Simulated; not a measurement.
Species: neutral bohrium. Configuration: [Rn] 5f14 6d5 7s2. Method: scalar-relativistic Kohn-Sham, exchange-only B88, spin-polarised, spherical densities, finite nucleus; open shells are filled with parallel spins first (spin-orbit coupling, left out, can overturn this in heavy ions); Fermi nuclear charge, rms radius 5.97 fm (estimated from 0.836 A^(1/3) + 0.57 fm); computed with a radial shooting solver on a logarithmic mesh with Libxc functionals.

Radial electron density D(r) = 4 pi r^2 rho(r):

r (bohr),D(r) (e/bohr),spin D(r)
0.001427,73.50,0.0000752
0.001675,85.15,0.0000813
0.001965,97.67,0.0000843
0.002306,110.7,0.0000817
0.002685,123.3,0.0000708
0.00315,135.9,0.0000453
0.003697,147.3,-0.00000169
0.004339,156.4,-0.0000799
0.005091,162.4,-0.000202
0.005975,164.7,-0.000383
0.007011,162.8,-0.000639
0.008162,157.7,-0.000961
0.009579,150.3,-0.00138
0.01124,143.3,-0.00183
0.01319,139.8,-0.00221
0.01548,143.2,-0.00224
0.01817,155.4,-0.00142
0.02132,175.2,0.00110
0.02482,196.7,0.00624
0.02912,214.9,0.0162
0.03418,220.8,0.0323
0.04011,211.4,0.0556
0.04707,192.3,0.0843
0.05523,176.7,0.112
0.06481,177.5,0.128
0.07546,194.6,0.120
0.08855,214.7,0.0799
0.1039,215.6,0.0193
0.1219,190.5,-0.0255
0.1431,157.9,-0.00982
0.1679,145.5,0.0769
0.1971,157.6,0.176
0.2294,167.7,0.193
0.2692,150.9,0.0992
0.3159,110.8,0.000826
0.3708,76.11,0.0646
0.4351,64.27,0.294
0.5106,65.68,0.448
0.5992,62.98,0.301
0.6975,52.51,-0.0109
0.8186,39.14,-0.113
0.9606,28.39,0.339
1.127,20.59,1.27
1.323,14.51,2.25
1.552,9.766,2.83
1.822,6.426,2.85
2.121,4.381,2.44
2.489,2.972,1.79
2.921,1.958,1.12
3.427,1.185,0.598
4.022,0.6330,0.263
4.72,0.2917,0.0921
5.539,0.1139,0.0236
6.448,0.03936,0.00395
7.567,0.01052,-0.000124
8.88,0.002227,-0.000263
10.42,0.0003596,-0.0000764

D(r) has 5 maxima, at r = 0.00602, 0.0336, 0.0967, 0.229, 0.527 bohr, and minima at 0.0133, 0.0594, 0.165, 0.446 bohr, inside which lie 1.78, 10.57, 30.20, 62.92 electrons.

The calculation behind this took 0.47 s (wall time) on one thread of Arm Neoverse N1. The host was shared with other jobs, which can slow a run.
